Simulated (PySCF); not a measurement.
This PySCF input asks for the NMR shieldings of allyl acetate, C5H8O2; the geometry comes from GFN2-xTB.

```python
import basis_set_exchange as bse
import numpy as np
from pyscf import gto, dft
from pyscf.prop import nmr

atoms = """
C     2.632214    0.481385   -0.222429
C     1.663455   -0.230395   -0.764124
C     0.693726   -1.056840    0.025003
O    -0.658843   -0.759776   -0.338114
C    -1.237348    0.284602    0.266127
C    -2.653327    0.463276   -0.217678
O    -0.697745    0.966388    1.095322
H     2.783568    0.510601    0.843532
H     3.314526    1.059164   -0.821534
H     1.505100   -0.245206   -1.834055
H     0.826329   -0.883850    1.097540
H     0.817172   -2.119768   -0.204311
H    -3.332888    0.237504    0.601215
H    -2.853655   -0.198982   -1.053462
H    -2.806695    1.499887   -0.506254
"""
names = dict.fromkeys(["C", "O", "H"], "pcSseg-1")
basis = {el: gto.basis.parse(bse.get_basis(n, elements=[el], fmt="nwchem")) for el, n in names.items()}
mol = gto.M(atom=atoms, basis=basis, charge=0, verbose=0)
mf = dft.RKS(mol, xc="PBE0")
mf.grids.level = 2
mf.grids.alignment = dft.numint.BLKSIZE   # the property module wants whole blocks of grid points
mf.conv_tol = 1e-9
mf.kernel()

calc = nmr.RKS(mf)   # GIAO
C = mf.mo_coeff
Co = C[:, mf.mo_occ > 0]
resp = mf.gen_response(singlet=True, hermi=2)
def vind(x):   # induced exchange potential for any number of trial vectors
    d = np.einsum("pi,xij,qj->xpq", C, 2 * x.reshape(-1, C.shape[1], Co.shape[1]), Co, optimize=True)
    return np.einsum("xpq,pi,qj->xij", resp(d - d.transpose(0, 2, 1)), C, Co, optimize=True).ravel()
mo1, _ = nmr.rhf.solve_mo1(calc, with_cphf=vind)
sigma = calc.kernel(mo1)
for i, s in enumerate(sigma):   # ppm
    w = np.linalg.eigvalsh((s + s.T) / 2)
    print("%2d %-2s iso %8.1f  s11 %8.1f  s22 %8.1f  s33 %8.1f" % (i, mol.atom_pure_symbol(i), w.mean(), *w))
```

Q: Give the expected output.

A: 
```
 0 C  iso     59.0  s11    -56.2  s22     70.0  s33    163.4
 1 C  iso     45.0  s11    -72.9  s22     53.6  s33    154.3
 2 C  iso    117.2  s11     85.4  s22    117.8  s33    148.4
 3 O  iso    113.2  s11    -52.2  s22    180.2  s33    211.8
 4 C  iso     11.4  s11    -90.2  s22     52.0  s33     72.3
 5 C  iso    163.9  s11    143.5  s22    155.3  s33    192.9
 6 O  iso   -103.0  s11   -390.6  s22   -232.1  s33    313.6
 7 H  iso     26.0  s11     22.3  s22     25.8  s33     29.8
 8 H  iso     26.1  s11     23.2  s22     25.6  s33     29.6
 9 H  iso     25.7  s11     23.4  s22     25.4  s33     28.2
10 H  iso     26.6  s11     23.9  s22     26.2  s33     29.7
11 H  iso     27.4  s11     23.1  s22     27.2  s33     31.7
12 H  iso     29.5  s11     26.5  s22     27.4  s33     34.7
13 H  iso     29.7  s11     25.3  s22     29.8  s33     34.2
14 H  iso     29.6  s11     26.3  s22     27.8  s33     34.8
```

These numbers come from an equivalent density-fitted implementation of the same equations, which agrees with the script to about 0.01 ppm for H and up to a few tenths of a ppm for heavy atoms, so last digits may differ.

Q: Turn these shieldings into chemical shifts. δ = σ(ref) − σ, references computed at the same level: 13C (186.93 ppm) and 1H (31.72 ppm) against TMS; H2O for 17O (336.08 ppm).

A: Averaging equivalent atoms: C 4: 175.5; C 1: 141.9; C 0: 127.9; C 2: 69.7; C 5: 23.0; O 6: 439.1; O 3: 222.8; H 9: 6.05; H 7: 5.74; H 8: 5.61; H 10/11: 4.76; H 12/13/14: 2.08 ppm. Unscaled 17O shifts of doubly bonded oxygen tend to come out too high, by tens of ppm or more. Experimental scales use liquid or dissolved standards, which lie at an offset from isolated H2O (liquid H2O: subtract about 36 ppm).

Size and cost of the density-fitted run: 159 basis functions, 17 s wall time on 1 thread of an x86-64 server CPU, shared host.
